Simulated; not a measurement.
The numbers below are computed, except where a source is named.
Problem. Neutral copernicium, 112 electrons, occupied as [Rn] 5f14 6d10 7s1 7p1 (a chosen configuration; the ground configuration is not known). Code: a radial shooting solver on a logarithmic mesh with Libxc functionals. Model: scalar-relativistic Kohn-Sham, PBE, spin-polarised, spherical densities, point nucleus; open shells are filled with parallel spins first (spin-orbit coupling, left out, can overturn this in heavy ions). Some entries of the table are withheld. Estimate them.

orbital  occ.  eigenvalue (eV)  <r> (bohr)
1s up       1        -193801.6    0.009712
1s down     1        -193801.6    0.009712
2s up       1        -39469.54     0.04088
2s down     1        -39469.53     0.04088
2p up       3        -29381.38     0.04156
2p down     3        -29381.37     0.04156
3s up       1        -10565.02      0.1070
3s down     1        -10565.01      0.1070
3p up       3        -7880.678      0.1173
3p down     3        -7880.667      0.1173
3d up       5        -6304.806      0.1083
3d down     5        -6304.797      0.1083
4s up       1        -3013.022      0.2284
4s down     1        -3013.009      0.2284
4p up       3        -2147.419      0.2578
4p down     3        -2147.403      0.2578
4d up       5        -1547.893      0.2663
4d down     5        -1547.875      0.2663
4f up       7        -991.2227      0.2528
4f down     7        -991.2065      0.2528
5s up       1        -779.0614      0.4511
5s down     1        -779.0414      0.4511
5p up       3        -492.2030      0.5247
5p down     3        -492.1796      0.5247
5d up       5        -274.2402      0.5922
5d down     5        -274.2056      0.5922
6s up       1        -140.0713      0.9225
6s down     1        -140.0271      0.9225
5f up       7         -75.0182      0.7097
5f down     7         -74.9755      0.7096
6p up       3              (1)         (2)
6p down     3              (3)         (4)
7s up       1              (5)       2.386
7s down     0              (6)       2.375
6d up       5         -10.7013       1.734
6d down     5         -10.1809       1.710
7p up       1          -2.3449       4.168

Solution. 
(1) 6p up eigenvalue (eV): -63.7262
(2) 6p up <r> (bohr): 1.167
(3) 6p down eigenvalue (eV): -63.6325
(4) 6p down <r> (bohr): 1.165
(5) 7s up eigenvalue (eV): -11.9056
(6) 7s down eigenvalue (eV): -10.9073

Timing: the calculation behind this needed 0.55 s of wall time on one thread of Arm Neoverse N1. The host was shared, so the time is rough.
